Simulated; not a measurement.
A set of 12 reactions (isomerisation), with CCSD(T)/CBS values in kJ/mol:

| reaction | ΔE |
| --- | --- |
| `NC=C=S` → `N=CC=S` | -31.0 |
| `B[O][GaH2]` → `[BH2][GaH][OH]` | 147.4 |
| `N[SiH](Cl)BO` → `N[SiH2]B(O)Cl` | 17.9 |
| `OC[SiH2][AsH2]` → `C[SiH2][AsH]O` | -73.7 |
| `CCC#N` → `CC1=NC1` | 164.2 |
| `C=[C]([GeH3])C=O` → `C#C[O][GeH2][CH3]` | 49.0 |
| `FC1C[SiH2]1` → `C=C(F)[SiH3]` | -60.4 |
| `C1COCCO1` → `CCC(=O)OC` | -107.9 |
| `BC=O` → `[BH3-]C#[O+]` | -103.0 |
| `CC[Si]CC` → `[SiH3]C1CCC1` | -48.3 |
| `N=[CH][AlH2]` → `[CH2]1[NH][AlH]1` | -9.2 |
| `CCC(CC)CC` → `CCC(C)(C)CC` | -11.1 |

Calculated with an electronic-structure code (gas phase, PBE0-D4/def2-TZVP geometries, no zero-point term in ΔE). CBS: MP2 limit from def2 TZ/QZ plus the TZ coupled-cluster correction, frozen cores. This one scheme is used for every species. DFT in def2-TZVPP. B3LYP here is the variant with VWN-RPA as its local correlation; programs differ in this. For As, Ga, Ge outer-core shells are correlated without core-valence functions, which leaves a few kJ/mol of doubt a bond. Scalar relativity is left out up to krypton. One conformer a species, not always the lowest.

Problem. Give the mean, mean absolute and largest difference (level minus CCSD(T)/CBS, kJ/mol) for: r2SCAN-D4, B3LYP-D4, ωB97X-V, B2PLYP, r2SCAN, PBE0, SCS-MP2/def2-TZVPP, CCSD/def2-TZVPP, CCSD(T)/def2-TZVPP, HF/def2-QZVPP, SCS-MP2/def2-QZVPP, HF/CBS(def2), MP2/CBS(def2), CCSD/CBS(def2). (Estimate.)

Solution. The calculation gave: 
```json
{"level": "r2SCAN-D4", "mean": "-2.2", "mean absolute": "9.2", "largest": "19.3"}
{"level": "B3LYP-D4", "mean": "1.5", "mean absolute": "6.7", "largest": "12.2"}
{"level": "ωB97X-V", "mean": "-0.1", "mean absolute": "4.9", "largest": "-16.1"}
{"level": "B2PLYP", "mean": "0.4", "mean absolute": "5.6", "largest": "-14.5"}
{"level": "r2SCAN", "mean": "-2.2", "mean absolute": "9.4", "largest": "19.4"}
{"level": "PBE0", "mean": "0.0", "mean absolute": "9.0", "largest": "-21.4"}
{"level": "SCS-MP2/def2-TZVPP", "mean": "-1.1", "mean absolute": "5.4", "largest": "-13.1"}
{"level": "CCSD/def2-TZVPP", "mean": "1.4", "mean absolute": "3.0", "largest": "8.2"}
{"level": "CCSD(T)/def2-TZVPP", "mean": "0.2", "mean absolute": "3.1", "largest": "6.8"}
{"level": "HF/def2-QZVPP", "mean": "5.3", "mean absolute": "14.4", "largest": "37.4"}
{"level": "SCS-MP2/def2-QZVPP", "mean": "-1.2", "mean absolute": "4.4", "largest": "-12.6"}
{"level": "HF/CBS(def2)", "mean": "5.3", "mean absolute": "14.4", "largest": "37.3"}
{"level": "MP2/CBS(def2)", "mean": "-3.1", "mean absolute": "6.6", "largest": "-15.1"}
{"level": "CCSD/CBS(def2)", "mean": "1.2", "mean absolute": "1.9", "largest": "3.8"}
```

The largest T1 diagnostic in the set is 0.021, for `BC=O` (customary mark 0.02).

CCSD(T)/CBS is a level of theory with its own doubt, and the functionals carry their triple-zeta basis error, so these figures describe this set and don't rank the functionals.

Wall-clock times of runs on species here (6 to 23 atoms): PBE0-D4/def2-TZVPP single point (24 runs), 0.55 to 10 s each on 2 to 4 threads, plus one NVIDIA H100 GPU for 3 of the runs; r2SCAN-D4/def2-TZVPP single point (24 runs), 1.1 to 11 s each on 2 to 4 threads, plus one NVIDIA H100 GPU for 3 of the runs; wB97X-V/def2-TZVPP single point (24 runs), 1.7 to 17 s each on 2 to 4 threads, plus one NVIDIA H100 GPU for 3 of the runs; PBE0-D4/def2-TZVP relaxation (24 runs), 3.9 s to 2 min each on 2 to 4 threads, plus one NVIDIA H100 GPU for 4 of the runs; CCSD(T)/def2-TZVPP single point (24 runs), 4.1 s to 18 min each on 2 to 4 threads, plus one NVIDIA H100 GPU for 4 of the runs; PBE0-D4/def2-TZVP vibrational analysis (16 runs), 12 s to 5.5 min each on 2 to 4 threads, plus one NVIDIA H100 GPU for one of the runs. They ran on various AMD EPYC, Arm Neoverse and Intel Xeon processors (where recorded). Some hosts and some GPUs were shared, and the program was a development build.
